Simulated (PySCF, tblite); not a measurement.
Species: C₈H₁₂P₂.
Numbering: `[CH3:1][c:2]1[cH:3][p:4][c:5]([CH:6]([CH3:7])[CH3:8])[p:9][cH:10]1` (hydrogens: H11, H12, H13 on C1; H14 on C3; H15 on C6; H16, H17, H18 on C7; H19, H20, H21 on C8; H22 on C10)

Computed geometry: GFN2-xTB, gas phase.

List the bond lengths, angles and torsions at this level.

```tsv
bond	length (bohr)
C1–C2	2.842
C2–C3, C2–C10	2.617
C3–P4, P9–C10	3.270
P4–C5, C5–P9	3.287
C5–C6	2.864
C6–C7, C6–C8	2.887
C1–H11, C1–H12, C1–H13	2.057
C3–H14, C10–H22	2.051
C6–H15	2.075
C7–H16 and 5 like bonds	2.057
```

Bonds in one row agree within 0.02 bohr and their mean is given. A selection of angles:
```tsv
angle	degrees
C1–C2–C3	118.5
C1–C2–C10	117.7
C3–C2–C10	123.8
C2–C3–P4	129.8
C3–P4–C5	104.1
P4–C5–C6	116.6
P4–C5–P9	128.5
C6–C5–P9	114.9
C5–C6–C7	110.6
C7–C6–C8	110.5
```

Dihedral angles: P4–C5–C6–C7 62° (synclinal). The mirror-image conformer, all signs reversed, is as good.

The 6-membered ring C2–C3–P4–C5–P9–C10 has internal angles of 104.1° to 129.8°; it is planar, 0.00 Å rms from its mean plane, widest ring torsion 0°. The C–C distances run from 1.385 Å (C2–C3, aromatic) to 1.528 Å (C6–C7, drawn single), a spread of 0.143 Å. P4 (phosphorus bonded to 2 C) is bent (angle 104.1°). Of the pairs four or more bonds apart, P4···H21 is among the closest relative to their van der Waals radii: 2.81 Å, 94 % of the sum of Bondi's values.

GFN2-xTB frequencies show an imaginary mode (40i cm⁻¹), so the point is no minimum at that level.

One of the runs behind this, the PBE0/pcSseg-1 NMR shielding run (22 atoms in its input), needed 73 s on one thread (processor not recorded).
